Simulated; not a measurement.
Effect of the nuclear size on the bohrium ion Bh+, [Rn] 5f14 6d4 7s2. Method: Dirac Kohn-Sham, PBE, spin-unpolarised, spherical densities, finite nucleus; open shells fill j = l - 1/2 first; Fermi nuclear charge, rms radius 5.97 fm; computed with a radial shooting solver on a logarithmic mesh with Libxc functionals. The rms radius is varied about that value; shifts are against it.

[
 {"rms radius (fm)": "4.7786", "total energy shift (eV)": "-602", "density at nucleus (e/bohr^3)": "2.696e+07", "1s1/2 shift (meV)": "-220000", "2s1/2 shift (meV)": "-44100", "6s1/2 shift (meV)": "-184", "6p1/2 shift (meV)": "-12.6", "7s1/2 shift (meV)": "-18.8", "6d3/2 shift (meV)": "10.3", "7p1/2 (empty) shift (meV)": "2.12"},
 {"rms radius (fm)": "5.5791", "total energy shift (eV)": "-201", "density at nucleus (e/bohr^3)": "2.374e+07", "1s1/2 shift (meV)": "-73500", "2s1/2 shift (meV)": "-14700", "6s1/2 shift (meV)": "-61.6", "6p1/2 shift (meV)": "-4.26", "7s1/2 shift (meV)": "-6.29", "6d3/2 shift (meV)": "3.46", "7p1/2 (empty) shift (meV)": "0.705"},
 {"rms radius (fm)": "5.9733", "total energy shift (eV)": "0", "density at nucleus (e/bohr^3)": "2.244e+07", "1s1/2 shift (meV)": "0.000", "2s1/2 shift (meV)": "0.000", "6s1/2 shift (meV)": "0.000", "6p1/2 shift (meV)": "0.000", "7s1/2 shift (meV)": "0.000", "6d3/2 shift (meV)": "0.000", "7p1/2 (empty) shift (meV)": "0.000"},
 {"rms radius (fm)": "6.3018", "total energy shift (eV)": "170", "density at nucleus (e/bohr^3)": "2.148e+07", "1s1/2 shift (meV)": "62000", "2s1/2 shift (meV)": "12400", "6s1/2 shift (meV)": "51.8", "6p1/2 shift (meV)": "3.61", "7s1/2 shift (meV)": "5.30", "6d3/2 shift (meV)": "-2.91", "7p1/2 (empty) shift (meV)": "-0.592"},
 {"rms radius (fm)": "7.2934", "total energy shift (eV)": "692", "density at nucleus (e/bohr^3)": "1.904e+07", "1s1/2 shift (meV)": "253000", "2s1/2 shift (meV)": "50500", "6s1/2 shift (meV)": "211", "6p1/2 shift (meV)": "14.8", "7s1/2 shift (meV)": "21.5", "6d3/2 shift (meV)": "-11.9", "7p1/2 (empty) shift (meV)": "-2.40"}
]

Slopes of the eigenvalues against <r^2> in GHz/fm^2, as finite differences over the two radii next to the reference (eigenvalue slopes, not the field-shift constants of lines): 1s1/2 3820000, 2s1/2 765000, 6s1/2 3190, 6p1/2 221, 7s1/2 326, 6d3/2 -179, 7p1/2 (empty) -36.5.

Time and hardware: 5 timed runs behind this took 0.3 s of wall time each, on one thread (processor not recorded).
